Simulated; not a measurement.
Species: Cf V. Configuration: [Rn] 5f8 (the NIST ground configuration).

Method: scalar-relativistic Kohn-Sham, Wu-Cohen GGA, spin-unpolarised, spherical densities, point nucleus; computed with a radial shooting solver on a logarithmic mesh with Libxc functionals.

Energy parts (eV):
| part | energy |
|---|---|
| total | -896361.90 |
| kinetic | 1088772.12 |
| electron-nucleus | -2296796.76 |
| Hartree | 325994.93 |
| exchange-correlation | -14332.18 |

Orbitals (lengths in bohr, moments of r in powers of bohr; <r^-3> diverges for s and p1/2; r(90%) holds 90 % of the orbital's charge):
\begin{tabular}{lrrrrr}
orbital & occ. & eigenvalue (eV) & <r^-3> & <r> & r(90%) \\ \hline
1s & 2 & -135873.2 & - & 0.01236 & 0.0231 \\
2s & 2 & -26076.58 & - & 0.05189 & 0.0814 \\
2p & 6 & -21114.60 & 62540 & 0.04936 & 0.0809 \\
3s & 2 & -6749.845 & - & 0.1342 & 0.197 \\
3p & 6 & -5394.307 & 15560 & 0.1401 & 0.210 \\
3d & 10 & -4340.438 & 1622 & 0.1278 & 0.198 \\
4s & 2 & -1816.427 & - & 0.2886 & 0.412 \\
4p & 6 & -1375.362 & 4231 & 0.3140 & 0.453 \\
4d & 10 & -974.1984 & 407.2 & 0.3247 & 0.479 \\
4f & 14 & -563.3712 & 93.38 & 0.3156 & 0.485 \\
5s & 2 & -450.4368 & - & 0.5882 & 0.828 \\
5p & 6 & -309.8400 & 1078 & 0.6659 & 0.945 \\
5d & 10 & -173.5907 & 87.09 & 0.7692 & 1.12 \\
5f & 8 & -48.9573 & 10.97 & 1.080 & 1.69 \\
6s & 2 & -100.2386 & - & 1.269 & 1.79 \\
6p & 6 & -65.5505 & 185.6 & 1.550 & 2.21 \\
6d & 0 & -34.8152 & 9.587 & 2.141 & 3.12 \\
7s & 0 & -33.2261 & - & 2.780 & 3.89 \\
7p & 0 & -24.6917 & 39.55 & 3.398 & 4.75 \\
\end{tabular}

The highest occupied level is 5f at -48.957 eV. Summed over all electrons, <r^2> = 45.37 bohr^2, which gives a Langevin (diamagnetic) susceptibility term of -35.9 x 10^-6 cm^3/mol. For comparison, the ionisation energy in NIST's Atomic Spectra Database is 52 eV (theoretical). In exact Kohn-Sham theory the highest level is minus the ionisation energy, but local and semilocal functionals leave it too shallow, through self-interaction and a potential that decays too fast; potentials with the right tail come closer. The density falls to 0.001 e/bohr^3 at r = 3.22 bohr.

Beside tabulated values, note that spin-unpolarised runs miss the spin-polarisation part of the exchange energy of open shells, and scalar-relativistic runs lack spin-orbit coupling.

The run behind this took 0.23 s (wall time) on one thread (processor not recorded).
